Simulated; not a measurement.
Isolated molecules relaxed with PBE0-D4/def2-TZVP; ΔE leaves out vibrations. CCSD(T)/CBS is the MP2 limit (def2-TZVPP, def2-QZVPP) plus CCSD(T) − MP2 in def2-TZVPP, frozen cores. This one scheme is used for every species. DFT in def2-TZVPP. For Se outer-core shells are correlated without core-valence functions, which leaves a few kJ/mol of doubt a bond. Scalar relativity is left out up to krypton. One conformer a species, not always the lowest.

Consider the ligand exchange at the Al–Se bond: `C[Se][Al]([Cl])[Cl]` + NH₃ → `[NH2][Al]([Cl])[Cl]` + `C[SeH]`.

```tsv
species	revPBE energy (Eh)
`C[Se][Al]([Cl])[Cl]`	-3604.09846
NH₃	-56.56749
`[NH2][Al]([Cl])[Cl]`	-1218.79029
`C[SeH]`	-2441.86639
```

(1) Work out ΔE.

Largest T1 diagnostic among the species: 0.009.

Results:

(1) ΔE = (-1218.79029) + (-2441.86639) − (-3604.09846) − (-56.56749) = 0.00927 Eh = +0.25 eV. CCSD(T)/CBS gives +0.25 eV.

Leaving LDA and LC-ωPBE aside and taking each functional with its dispersion term where it has one, the values, not all of them listed here, spread over 0.17 eV, from CAM-B3LYP-D4 to PBE-D4. LDA lies −0.03 eV from PBE without D4. At CCSD(T), def2-SVP lies −0.08 eV from the extrapolated value and def2-TZVPP −0.05 eV. The D4 term adds +0.07 eV with B3LYP and +0.04 eV with PBE0; it sums over pairs of atoms, weighted by their polarisabilities, and B3LYP, whose exchange is more repulsive, gets the larger term.

B3LYP here is the variant with VWN-RPA as its local correlation; programs differ in this.

Wall times of runs on species here (4 to 8 atoms): CCSD(T)/def2-SVP single point (4 runs), 0.51 to 6.5 s each; PBE0-D4/def2-TZVPP single point (4 runs), 0.46 to 4.6 s each; MP2/def2-QZVPP single point (3 runs), 9.5 to 23 s each; PBE0-D4/def2-TZVP vibrational analysis (4 runs), 7.5 s to 2.9 min each. They ran on 2 to 4 threads of AMD EPYC 7R13 or Arm Neoverse V1 (where recorded). Some hosts were shared, and the program was a development build.
